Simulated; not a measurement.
Consider the substitution at a C–C bond: `C=C[CH2][SnH2][F]` + `S[Si](Cl)(Cl)Cl` → `C=CS[Si](Cl)(Cl)Cl` + `[CH3][SnH2][F]`.

Computed with an electronic-structure code on PBE0-D4/def2-TZVP structures; ΔE is electronic, products minus reactants. CCSD(T)/CBS is the MP2 limit (def2-TZVPP, def2-QZVPP) plus CCSD(T) − MP2 in def2-TZVPP, frozen cores. DFT in def2-TZVPP. B3LYP here is the variant with VWN-RPA as its local correlation; programs differ in this. def2 core potentials past Kr. For Sn outer-core shells are correlated without core-valence functions, which leaves a few kJ/mol of doubt a bond. One conformer a species, not always the lowest.

Question: Is it downhill or uphill in electronic energy at CCSD(T)/CBS, and by how much? (An estimate is asked.)

Answer: the program gave: Uphill: ΔE = +10.1 kJ/mol.

Question: What do these levels give: PBE-D4, PBE0-D4, B3LYP-D4, ωB97M-V, B2PLYP, r2SCAN, HF/def2-TZVPP, MP2/def2-TZVPP, HF/def2-QZVPP, MP2/def2-QZVPP, HF/CBS(def2), CCSD/CBS(def2)? (An estimate is asked.)

Answer: The calculation gave: PBE-D4 3.9, PBE0-D4 7.5, B3LYP-D4 5.9, ωB97M-V 9.5, B2PLYP 10.7, r2SCAN 7.4, HF/def2-TZVPP 21.7, MP2/def2-TZVPP 8.4, HF/def2-QZVPP 21.8, MP2/def2-QZVPP 7.8, HF/CBS(def2) 21.8, CCSD/CBS(def2) 13.6 kJ/mol.

Largest T1 diagnostic among the species: 0.013.

From PBE to PBE0 (25 % exact exchange), in def2-TZVPP and without D4, ΔE moves by +3.2 kJ/mol. In def2-TZVPP, CCSD(T) changes the Hartree–Fock value by −10.6 kJ/mol (the triples alone add −3.5 kJ/mol) and MP2 changes it by −13.3 kJ/mol. The D4 term adds −7.2 kJ/mol with B3LYP and −4.1 kJ/mol with PBE0; it sums over pairs of atoms, weighted by their polarisabilities, and B3LYP, whose exchange is more repulsive, gets the larger term.

Wall times of runs on species here (6 to 12 atoms): PBE-D4/def2-TZVPP single point (4 runs), 2.2 to 6.5 s each on 2 to 4 threads, plus one NVIDIA H100 GPU for one of the runs; PBE0-D4/def2-TZVP vibrational analysis (3 runs), 89 s to 3.5 min each on 2 to 4 threads. They ran on various AMD EPYC and Arm Neoverse processors (where recorded). Some hosts and some GPUs were shared, and the program was a development build.
